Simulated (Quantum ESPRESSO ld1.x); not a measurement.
Species: the protactinium ion Pa4+. Configuration: [Rn] 5f1. Method: Dirac Kohn-Sham, LDA (Slater exchange, Perdew-Zunger correlation), spin-unpolarised, spherical densities, point nucleus; open shells fill j = l - 1/2 first; computed with ld1.x of Quantum ESPRESSO 7.5.

Radial electron density D(r) = 4 pi r^2 rho(r):

```
   r/bohr * D(r) (the largest magnitude, 174, reaches the edge; | marks zero)
 0.002776 |                      *
 0.003732 |                             *
 0.004977 |                                    *
 0.006692 |                                         *
 0.008997 |                                           *
    0.012 |                                          *
  0.01613 |                                       *
  0.02169 |                                       *
  0.02893 |                                              *
   0.0389 |                                                      *
  0.05229 |                                                    *
  0.07031 |                                            *
  0.09377 |                                                *
   0.1261 |                                                    *
   0.1695 |                                       *
   0.2261 |                                *
    0.304 |                                     *
   0.4087 |                         *
   0.5451 |             *
   0.7328 |          *
   0.9852 |      *
    1.325 |   *
    1.767 | *
    2.375 |*
    3.194 *
    4.259 *
    5.727 *
```

D(r) has 4 maxima, at r = 0.00900, 0.0428, 0.119, 0.297 bohr, and minima at 0.0183, 0.0756, 0.212 bohr, inside which lie 2.07, 10.93, 30.13 electrons.

Timing: the run behind this took 0.75 s of wall time on one thread (processor not recorded).
